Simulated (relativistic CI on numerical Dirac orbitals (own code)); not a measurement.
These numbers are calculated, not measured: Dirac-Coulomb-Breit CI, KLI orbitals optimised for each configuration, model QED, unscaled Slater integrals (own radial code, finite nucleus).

The strongest absorption lines from the ground level of an ion, among the configurations computed and to levels below about 2400 eV (vacuum wavelength in nm, gf): 0.68499 (0.71), 0.85589 (4.3), 0.86045 (1), 0.88184 (1.1), 2.1182 (4), 2.2310 (1.1), 2.2654 (2), 2.3529 (0.47).

Problem. Which ion is it?
A. Mc LXXIX
B. Mc LXXVII
C. Mc LXXXI
D. Mt LXXIII

Solution. A. Mc LXXIX has 37 electrons and the ground level 4s2 4p6 4d 2D_3/2; the strongest line goes to 4s2 4p5 4d2 2D°_3/2. The pattern of lines fixes the number of electrons, and along that sequence the line energies rise steadily with the charge (about as its square where n changes within one kind of shell, about linearly where n is kept but much faster in heavy ions where fine structure, which grows about as Z⁴, sets the gap, and irregularly where shells cross), which fixes Z. Configurations outside the model, such as inner-shell arrays, can give stronger lines. At this charge energies of transitions that change n are usually good to better than 1 %, and those within a shell (Δn = 0) to a few per cent.

LS names give the leading component of a level, which can be under half, so a name can repeat, a term be missing and a line seem to break the LS rules.

Cost: the calculation behind this needed 2.2 s of wall time on one thread of AMD EPYC 7R43 (Zen 3). The host was shared with other jobs, which can slow a run.
